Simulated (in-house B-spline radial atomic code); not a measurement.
## Ionising the lawrencium ion Lr³⁺ with different functionals

Computed with an all-electron radial atomic-structure program (B-spline basis): four-component Dirac-Coulomb Hamiltonian, Fermi nucleus of rms radius 5.94651 fm, spin-restricted, spherical fractional occupations for the functionals. The ionisation energy is the difference of two self-consistent energies, [Rn] 5f14 → [Rn] 5f13, without Breit or QED terms; ε is the level of the shell that loses the electron (mean over j). The electron is taken from both j subshells in proportion to 2j + 1, so the result is a j average, not the step between ground levels.

Hybrids are left out here: with spherical fractional occupations of an open shell their exact exchange keeps a self-interaction that integer-occupation calculations don't have.

| method | rung | ΔSCF (eV) | -ε(5f) (eV) |
| --- | --- | --- | --- |
| LDA VWN5 | LDA | 46.06 | 37.45 |
| relativistic LDA | LDA | 46.26 | 37.64 |
| LDA PW92 | LDA | 46.05 | 37.44 |
| LDA exchange-only | LDA | 44.24 | 35.67 |
| PBE | GGA | 45.78 | 37.16 |
| PBEsol | GGA | 45.81 | 37.19 |
| BLYP | GGA | 45.55 | 36.95 |
| RPBE | GGA | 45.71 | 37.09 |
| PW91 | GGA | 45.86 | 37.24 |
| BP86 | GGA | ? | ? |
| AM05 | GGA | 45.82 | 37.20 |
| OLYP | GGA | ? | ? |

(1) What does BP86 give?

(2) What does OLYP give?

(3) How do they compare with the NIST value?

## Answers

(1) ΔSCF 45.86 eV, and -ε(5f) = 37.24 eV.

(2) ΔSCF 46.16 eV, and -ε(5f) = 37.49 eV.

(3) NIST lists 43.6 eV ± 0.4 (semi-empirical, ground level to ground level). Errors run from +0.64 to +2.66 eV. The correlated functionals all miss on the same side by more than they spread, so the cause is common to them (Breit-QED terms, spin polarisation, the choice among j levels, multiplet and fine-structure energies, or a listed next ion that isn't the cheapest removal here) and closeness doesn't rank the functionals.

Timing: 12 timed runs behind this took 2.4 to 2.9 s of wall time each (median 2.7 s), on one thread (processor not recorded).
